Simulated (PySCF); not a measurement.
Excitations are Tamm–Dancoff values on a coarser integration grid. The basis has no diffuse functions, so Rydberg states are missing or too high.

Z-matrix (Å, degrees):
```
C
C 1 1.4065
H 2 1.0921 1 119.63
C 2 1.3953 3 119.61 1 178.51
H 4 1.0925 2 119.67 3 1.11
C 4 1.3977 5 120.10 2 179.53
H 6 1.0924 4 120.20 5 0.43
C 6 1.3977 7 120.20 4 -180.00
H 8 1.0925 6 120.10 7 0.43
C 8 1.3953 9 119.67 6 -179.53
H 10 1.0921 8 119.61 9 1.11
C 1 1.4784 2 120.77 3 -1.54
C 12 1.4055 1 122.61 2 143.23
N 13 1.3319 12 122.88 1 179.73
C 14 1.3344 13 116.60 12 0.51
N 15 1.3344 14 126.26 13 -0.25
C 16 1.3319 15 116.60 14 -0.25
H 17 1.0963 16 116.89 15 -178.36
H 13 1.0963 14 116.89 15 -178.37
H 15 1.0964 14 116.87 13 179.74
```
Charge 0, spin multiplicity 1.

Problem. Predict the total energy, T1 excitation (TDA) and S1–T1 gap (TDA) from PBE-D3(BJ)/def2-TZVP // B3LYP-D3(BJ)/def2-SVP (PySCF).

Solution. 
| Quantity | Value |
|---|---|
| total energy | -13468.60 eV |
| T1 excitation (TDA) | 3.27 eV |
| S1–T1 gap (TDA) | 0.21 eV |
